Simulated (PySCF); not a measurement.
**Ionisation energy along the 8-electron series**

Calculated with PySCF 2.14 and a two-component X2C-1e Hamiltonian (Gaussian nucleus, no Breit or QED terms), each ion in its own even-tempered basis scaled to its charge; GMP2 freezes nothing and drops the highest virtual spinors. Values in eV. NIST values: (m) measured, (s) semi-empirical, (t) theoretical.

```tsv
ion	configuration	GHF (spin-free)	GMP2 (spin-free)	GHF (screened spin-orbit)	GMP2 (screened spin-orbit)	NIST
Po⁷⁶⁺	[He] 2s2 2p4	22152.2	22154.1	21492.1	21492.7	21470 ± 110 (t)
Rn⁷⁸⁺	[He] 2s2 2p4	23353.5	23355.4	22618.5	22619.1	22600 ± 120 (t)
```

**Question.** Fill in the row of At⁷⁷⁺.

**Answer.** configuration: [He] 2s2 2p4; GHF (spin-free): 22748.3; GMP2 (spin-free): 22750.2; GHF (screened spin-orbit): 22051.5; GMP2 (screened spin-orbit): 22052.1; NIST: 22030 ± 120 (t).
